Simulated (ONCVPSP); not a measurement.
PBE ONCV dataset for scandium, scalar-relativistic all-electron reference.

```
Element                 : Sc
Generator               : ONCVPSP 4.0.1
Type                    : optimised norm-conserving Vanderbilt (ONCV)
Functional              : PBE
Relativity              : scalar-relativistic
Frozen core             : [Ar]
Valence charge          : 3
Reference configuration : 3d1 4s1 (charge +1)
Partial waves           : 4s: rc 2.35 bohr, ncon 4, nbas 8, qcut 2.9 1/bohr, 2 projectors, debl 0.9 Ha; p scattering state at 0.32 Ha: rc 1.95 bohr, ncon 5, nbas 9, qcut 4.7 1/bohr, 2 projectors, debl 2.3 Ha; 3d: rc 1.65 bohr, ncon 3, nbas 8, qcut 10.9 1/bohr, 3 projectors, debl 2.1 Ha
Local potential         : polynomial inside 1.15 bohr (lpopt 4, dvloc0 3 Ha)
Core correction         : Teter function fitted to the true core (icmod 2), fcfact 0.7
```

All-electron outer shells of the reference configuration (PBE, scalar-relativistic, ld1.x):

| shell | level (eV) | outermost node (bohr) | outermost maximum (bohr) |
| --- | --- | --- | --- |
| 3p | -40.62 | 0.39 | 0.97 |
| 3d | -9.97 | – | 1.10 |
| 4s | -9.73 | 1.32 | 2.91 |

(1) Does the generator finish with these settings?

## Answers

(1) No. ONCVPSP 4.0.1 stopped with "optimize: ERROR ps0norm > uunorm, code will stop": the continuity conditions at rc already need more norm inside rc than the all-electron wave has, so norm conservation cannot be met. It happened in the p channel.

Time and hardware: the ONCVPSP run behind this lasted 0.99 s of wall time on one thread (processor not recorded).
